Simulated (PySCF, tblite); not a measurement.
Isomers of C4H5N3Si, one GFN2-xTB conformer each. Single-point energies are computed at PBE0/pcSseg-1 (PySCF, gas phase, no added dispersion term), electronic only.

Task: Rank them by PBE0/pcSseg-1 energy, lowest first (kJ/mol).
A. `C#CC1=NN([SiH3])N=C1`
B. `[SiH3]c1n[nH]nc1C#C`
C. `N#Cc1ccn([SiH3])n1`
D. `[CH2:1]=[N:2][Si@@H:3]1[CH2:4][C:5]([C:6]#[N:7])=[N:8]1` with C1–N2–Si3–C4 121°

Result: C (0.0), D (79.3), A (174.9), B (205.1).

As drawn, the lowest has a C≡N group, which the highest lacks; the highest has a C≡C bond, an N–H bond and an Si–C bond, which the lowest lacks. GFN2-xTB itself gives, in the same order: 0.0, 219.8, 108.6, 196.7. Both levels put the same isomer lowest; measured from each level's own lowest isomer, the values differ by up to 140.5 kJ/mol (C=N[Si@@H]1CC(C#N)=N1: 219.8 against 79.3).

Task: Which frontier levels, dipoles and rotational constants go with these structures?

Result: 
```json
{"SMILES": "N#Cc1ccn([SiH3])n1", "HOMO (eV, PBE0/pcSseg-1)": "-7.98", "LUMO (eV)": "-1.06", "dipole (D)": "6.49", "A, B, C (MHz)": "5233, 995.6, 844.9"}
{"SMILES": "C=N[Si@@H]1CC(C#N)=N1", "HOMO (eV, PBE0/pcSseg-1)": "-7.40", "LUMO (eV)": "-2.16", "dipole (D)": "4.73", "A, B, C (MHz)": "5234, 907.3, 872.9"}
{"SMILES": "C#Cc1cnn([SiH3])n1", "HOMO (eV, PBE0/pcSseg-1)": "-7.34", "LUMO (eV)": "-0.92", "dipole (D)": "0.70", "A, B, C (MHz)": "5834, 979.3, 846.9"}
{"SMILES": "C#Cc1n[nH]nc1[SiH3]", "HOMO (eV, PBE0/pcSseg-1)": "-7.43", "LUMO (eV)": "-0.84", "dipole (D)": "0.32", "A, B, C (MHz)": "2012, 1887, 984.9"}
```

Task: What happens when harmonic zero-point energies from GFN2-xTB frequencies are added?

Result: 
| SMILES | ZPE (kJ/mol) | electronic (kJ/mol) | with ZPE (kJ/mol) |
| --- | --- | --- | --- |
| N#Cc1ccn([SiH3])n1 | 214.0 | 0.0 | 0.0 |
| C=N[Si@@H]1CC(C#N)=N1 | 218.2 | 79.3 | 83.5 |
| C#Cc1cnn([SiH3])n1 | 209.7 | 174.9 | 170.6 |
| C#Cc1n[nH]nc1[SiH3] | 210.2 | 205.1 | 201.3 |

The zero-point energies span 8.5 kJ/mol. The order is unchanged.

Wall time of the runs with 13 atoms in the input, where recorded: PBE0/pcSseg-1 NMR shielding in PySCF (4 runs), 17 to 83 s each. They ran on one thread of Arm Neoverse N1 or Arm Neoverse V2 (where recorded). Each time covers all that its run computed. Some hosts were shared with other jobs.
